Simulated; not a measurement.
```yaml
crystal:
  periodic: [false, false, false]
  atoms:
    - {symbol: N, position_ang: [-0.426899, 1.875214, -0.242687]}
    - {symbol: C, position_ang: [-0.411354, 0.418953, -0.288092]}
    - {symbol: C, position_ang: [0.783114, -0.118883, 0.471650]}
    - {symbol: Sb, position_ang: [1.024185, -2.268705, 0.394414]}
    - {symbol: H, position_ang: [-1.176554, 2.242562, -0.816207]}
    - {symbol: H, position_ang: [-0.594442, 2.197002, 0.703314]}
    - {symbol: H, position_ang: [-0.337118, 0.120378, -1.337994]}
    - {symbol: H, position_ang: [-1.328338, -0.048203, 0.103560]}
    - {symbol: H, position_ang: [1.706337, 0.321733, 0.087469]}
    - {symbol: H, position_ang: [0.721711, 0.139705, 1.533588]}
    - {symbol: H, position_ang: [0.744194, -2.351748, -1.292499]}
    - {symbol: H, position_ang: [-0.627836, -2.583206, 0.717583]}
basis:
  gaussian: {orbitals: def2-SVP, fitting: {mean_field: cc-pVTZ-jkfit}}
magnetization: {spin_polarized: true, initial_magnetization: 0}
hamiltonian: {xc: {name: BHLYP}}
scf: {lower_state_search: light}
output: {forces: true}
```

```sh
$ dft run in.yaml --threads 4 --pin off --events-out ev --progress --plain --max-ram 10444MiB
```

Question: How does the program answer? (An estimate is asked.)

Answer: the program gave: The input was rejected before any iteration.
```
Functional definition: BHLYP
Error: <dir> the basis set cc-pVTZ-JKFIT has no functions for Sb
```
